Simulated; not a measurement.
Reactions of `[CH3][Sn]([F])([F])[F]`.

Program: an electronic-structure code. Geometries: PBE0-D4/def2-TZVP. ΔE: electronic, gas phase. CCSD(T)/CBS adds triple-zeta CCSD(T) − MP2 to the extrapolated MP2 energy (def2 sets, frozen cores). This one scheme is used for every species. Double bonds are as drawn, so ΔE can hold a change between cis and trans. DFT in def2-TZVPP. Elements past krypton have def2 core potentials. For Br, Sn outer-core shells are correlated without core-valence functions, which leaves a few kJ/mol of doubt a bond. Scalar relativity is left out up to krypton. One conformer a species, not always the lowest.

```json
{"reaction": "`[CH3][Sn]([F])([F])[F]` + `C/C(Br)=C\\F` → `[F][Sn]([F])([F])[Br]` + `CC(C)=CF`", "PBE-D4 (kJ/mol)": "-93", "CCSD(T)/CBS(def2) (kJ/mol)": "-98"}
{"reaction": "`[CH3][Sn]([F])([F])[F]` → `F[C](F)(F)[SnH3]`", "PBE-D4 (kJ/mol)": "357", "CCSD(T)/CBS(def2) (kJ/mol)": "402"}
{"reaction": "`[CH3][Sn]([F])([F])[F]` + H₂S → `[CH3][Sn]([F])([F])[SH]` + H–F", "PBE-D4 (kJ/mol)": "-13", "CCSD(T)/CBS(def2) (kJ/mol)": "-12"}
{"reaction": "`[CH3][Sn]([F])([F])[F]` + `C/C(Cl)=C/F` → `[CH3][Sn]([CH3])([F])[F]` + `F/C=C(\\F)Cl`", "PBE-D4 (kJ/mol)": "119", "CCSD(T)/CBS(def2) (kJ/mol)": "133"}
{"reaction": "`[CH3][Sn]([F])([F])[F]` + CH₄ → `[CH3][Sn]([CH3])([F])[F]` + H–F", "PBE-D4 (kJ/mol)": "65", "CCSD(T)/CBS(def2) (kJ/mol)": "59"}
```

Largest T1 diagnostic: 0.014, for `[CH3][Sn]([F])([F])[F]`.

Wall-clock times of runs on species here (2 to 12 atoms): PBE-D4/def2-TZVPP single point (12 runs), 0.2 to 2.8 s each on 2 to 4 threads; CCSD(T)/def2-TZVPP single point (12 runs), 0.25 s to 4.4 min each on 2 to 4 threads, plus one NVIDIA H100 GPU for one of the runs. They ran on various AMD EPYC, Arm Neoverse and Intel Xeon processors (where recorded). Some hosts and some GPUs were shared, and the program was a development build.
